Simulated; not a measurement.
The same silylene extrusion along the group F, Cl, Br.

Program: an electronic-structure code. Geometries: PBE0-D4/def2-TZVP. ΔE: electronic, gas phase. CBS: MP2 limit from def2 TZ/QZ plus the TZ coupled-cluster correction, frozen cores. Small cases extrapolate CCSD(T) itself. DFT in def2-TZVPP. For Br outer-core shells are correlated without core-valence functions, which leaves a few kJ/mol of doubt a bond. Scalar relativity is left out up to krypton. One conformer a species, not always the lowest.

```tsv
reaction	CCSD(T)/CBS(def2) (kJ/mol)
`C[SiH2][SiH2]F` → `C[SiH3]` + `F[SiH]`	193
`C[SiH2][SiH2]Cl` → `C[SiH3]` + `[SiH]Cl`	?
`C[SiH2][SiH2]Br` → `C[SiH3]` + `[SiH]Br`	195
```

Fill in the missing values. (An estimate is asked.)

The program gave: `C[SiH2][SiH2]Cl` → `C[SiH3]` + `[SiH]Cl`: +197.9 kJ/mol.

Largest T1 diagnostic: 0.015, for `F[SiH]`.

Extrapolated directly: `C[SiH2][SiH2]Cl` → `C[SiH3]` + `[SiH]Cl`.

Wall times of runs on species here: PBE0-D4/def2-TZVP vibrational analysis (6 runs), 3.7 s to 7.8 min each. They ran on 2 to 4 threads of AMD EPYC 7B13 or Arm Neoverse V2 (where recorded). Some shared hosts; development build.
